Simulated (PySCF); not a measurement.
# Löwdin shares of the frontier orbitals

Species: In(CNMe)Et3, C8H18InN.
Geometry (PBE0-D3(BJ)/def2-SVP, Å), atoms numbered from 1 in this order:
```
atom  x, y, z in Å
In1   -0.001    0.008   -1.130
C2    -0.014    0.006    1.344
N3    -0.019   -0.022    2.507
C4    -0.014   -0.056    3.915
H5    -1.020    0.167    4.296
H6     0.692    0.692    4.301
H7     0.289   -1.054    4.261
C8     2.184    0.161   -1.324
C9     2.958   -0.889   -0.537
H10    2.492    1.178   -1.027
H11    2.422    0.082   -2.399
H12    4.052   -0.802   -0.663
H13    2.759   -0.821    0.547
H14    2.683   -1.914   -0.840
C15   -1.232    1.817   -1.342
C16   -0.676    3.034   -0.612
H17   -2.250    1.581   -0.989
H18   -1.330    2.029   -2.420
H19   -1.311    3.932   -0.728
H20   -0.578    2.855    0.472
H21    0.329    3.305   -0.975
C22   -0.945   -1.970   -1.320
C23   -2.299   -2.087   -0.631
H24   -0.242   -2.727   -0.932
H25   -1.046   -2.185   -2.398
H26   -2.748   -3.093   -0.732
H27   -2.232   -1.880    0.451
H28   -3.030   -1.370   -1.039
```

Method used: TDDFT B3LYP/def2-SVPD, vertical, gas phase, core orbitals frozen in the response, def2 core potentials past Kr in PySCF 2.14.0, density-fitted response routines. Spin–orbit coupling is left out.

Frontier orbitals with the atoms that hold most of them (Löwdin shares over 4%, at most four atoms):

```
orbital  ε (eV)                              atoms
 LUMO+2   -0.41    C4 36%, In1 12%, H5 10%, H7 10%
 LUMO+1   -0.85      C2 42%, N3 30%, C4 5%, In1 5%
   LUMO   -0.85      C2 42%, N3 30%, H6 6%, In1 5%
   HOMO   -5.63    C8 30%, In1 17%, C22 16%, C9 7%
 HOMO-1   -5.63  C15 30%, C22 17%, In1 17%, C16 8%
 HOMO-2   -7.90   In1 16%, C2 12%, C8 12%, C22 12%
 HOMO-3   -8.65   C8 16%, C9 13%, C22 13%, C23 10%
```

Within 0.005 eV of a neighbour in this list lie HOMO-1/HOMO and LUMO/LUMO+1.

Task: The HOMO–LUMO gap is 4.78 eV. Where does the response calculation put the lowest singlet, and from which orbitals?

Result: S1 is at 3.99 eV (f = 0.0000), 0.80 eV below the gap, made of HOMO-1/HOMO→LUMO/LUMO+1 (≥91%). Without the coupling terms of the response equations the lowest excitation would equal the gap.

Next come S2 at 4.01 eV (f 0.0079), HOMO-1/HOMO→LUMO/LUMO+1 (≥95%); S3 at 4.01 eV (f 0.0088), HOMO-1/HOMO→LUMO/LUMO+1 (≥95%); S4 at 4.12 eV (f 0.055), HOMO-1/HOMO→LUMO/LUMO+1 (≥91%); S5 at 4.67 eV (f 0.0019), HOMO-1/HOMO→LUMO+2 (≥88%).

Orbitals of the list HOMO-3 to LUMO+2 that lie within 0.01 eV of each other are written together with a slash and their weights summed (≥ marks a lower bound); for degenerate orbitals outside that list single weights are arbitrary.

One conformer stands for the species.

Cost: a run of the TDDFT B3LYP/def2-SVPD calculation behind this (28 atoms in its input) needed 2 min (wall time) on 2 threads of Intel Xeon Platinum 8488C, with a peak memory of 2.4 GiB. The host was shared with other jobs, which can slow a run.
